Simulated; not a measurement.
Values are calculated unless marked as measured or tabulated.
Species: Fm2+. Configuration: [Rn] 5f10.5 6d1 7s0.5 (fractional occupations, a model configuration). Level of theory: scalar-relativistic Kohn-Sham, r2SCAN, spin-polarised, spherical densities, finite nucleus; open shells are filled with parallel spins first (spin-orbit coupling, left out, can overturn this in heavy ions); meta-GGA in the generalised Kohn-Sham scheme; Fermi nuclear charge, rms radius 5.89 fm (estimated from 0.836 A^(1/3) + 0.57 fm) (a radial shooting solver on a logarithmic mesh with Libxc functionals).

Unscreened Slater integrals over Kohn-Sham orbitals (hartree). They are taken over the spin-up orbitals.

F0(6d,6d): 0.37710
F2(6d,6d): 0.19895
F4(6d,6d): 0.13179
F0(6d,7s): 0.32313
G2(6d,7s): 0.12436
F0(6d,5f): 0.47173
F2(6d,5f): 0.14302
F4(6d,5f): 0.073158
G1(6d,5f): 0.070886
G3(6d,5f): 0.055097
G5(6d,5f): 0.042041
F0(6d,6p): 0.44380
F2(6d,6p): 0.20685
G1(6d,6p): 0.22370
G3(6d,6p): 0.13973
F0(7s,7s): 0.29388
F0(7s,5f): 0.37086
G3(7s,5f): 0.020800
F0(7s,6p): 0.35531
G1(7s,6p): 0.039793
F0(5f,5f): 0.87134
F2(5f,5f): 0.43322
F4(5f,5f): 0.28343
F6(5f,5f): 0.20836
F0(5f,6p): 0.66737
F2(5f,6p): 0.28643
G2(5f,6p): 0.17663
G4(5f,6p): 0.13199
F0(6p,6p): 0.58266
F2(6p,6p): 0.31830

Derived for the open shells (J is the average intra-shell exchange parameter used in DFT+U). 5f: F4/F2 = 0.654, F6/F2 = 0.481, J = (286 F2 + 195 F4 + 250 F6)/6435 = 0.03594 hartree. 6d: Racah B = F2/49 - 5 F4/441 = 0.002566 hartree, C = 35 F4/441 = 0.01046 hartree, C/B = 4.08, F4/F2 = 0.662, J = (F2 + F4)/14 = 0.02362 hartree.

Time and hardware: the run behind this needed 0.43 s of wall time on one thread (processor not recorded).
